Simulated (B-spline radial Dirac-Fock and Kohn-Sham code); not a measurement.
Calculated with an atomic code on a B-spline grid, using Dirac-Fock densities.

Question: This computed X-ray form factor belongs to an atom or ion in its tabulated ground configuration. Which?

```
sin θ/λ (Å⁻¹)      f₀
         0.06  37.910
         0.22  36.820
         0.63  30.056
         0.77  27.283
         0.95  23.940
         1.17  20.501
         1.77  14.444
         2.68   8.871
          3.3   6.584
```

Answer: Tm³¹⁺, with 38 electrons in [Kr] 4d2. f₀ tends to the number of electrons as s goes to zero, which the first rows give only roughly, and the rate of fall reflects the nuclear charge, 69.

Question: This computed X-ray form factor belongs to an atom or ion in its tabulated ground configuration. Which?

```csv
sin θ/λ (Å⁻¹),f₀
0.25,18.933
0.3,18.904
0.4,18.830
1,17.977
1.4,17.077
1.8,15.989
2,15.398
3,12.335
4,9.701
```

Answer: Mt⁹⁰⁺, with 19 electrons in [Ar] 3d1. f₀ tends to the number of electrons as s goes to zero, which the first rows give only roughly, and the rate of fall reflects the nuclear charge, 109.

Question: This computed X-ray form factor belongs to an atom or ion in its tabulated ground configuration. Which?

| sin θ/λ (Å⁻¹) | f₀ |
| --- | --- |
| 0.15 | 35.916 |
| 0.25 | 34.141 |
| 0.4 | 30.513 |
| 0.7 | 22.997 |
| 1.1 | 16.471 |
| 1.6 | 11.375 |
| 1.8 | 9.768 |
| 3.5 | 4.597 |
| 5 | 2.960 |

Answer: Xe¹⁷⁺, with 37 electrons in [Kr] 4d1. f₀ tends to the number of electrons as s goes to zero, which the first rows give only roughly, and the rate of fall reflects the nuclear charge, 54.
